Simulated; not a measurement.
Species: Pr III. Configuration: [Kr] 4d10 4f3 5s2 5p5.5 6p0.5 (fractional occupations, a model configuration). Calculated with a radial shooting solver on a logarithmic mesh with Libxc functionals: Dirac Kohn-Sham, AM05, spin-unpolarised, spherical densities, finite nucleus; open shells are shared between the two j in proportion to 2j + 1; Fermi nuclear charge, rms radius 4.8919 fm.

Normalised radial functions P(r) = r R(r) (large component), r in bohr:

r           5s1/2
0.001166   0.0405
0.00184    0.0585
0.002926   0.0828
0.004654   0.1118
0.007401   0.1395
0.01177    0.1495
0.01857    0.1138
0.02954    0.0010
0.04698   -0.1674
0.07471   -0.2343
0.1188     0.0111
0.1875     0.3420
0.2982     0.0513
0.4742    -0.5166
0.7542     0.0527
1.2        0.9263
1.893      0.6975
3.01       0.1551
4.787      0.0081
7.613      0.0000
12.11      0.0000

5s1/2: eigenvalue -54.497 eV, 4 radial nodes at r = 0.0296, 0.117, 0.309, 0.737 bohr, <r> = 1.50 bohr, 90 % of the charge inside 2.15 bohr.

Timing: the calculation behind this needed 0.16 s on one thread (processor not recorded).
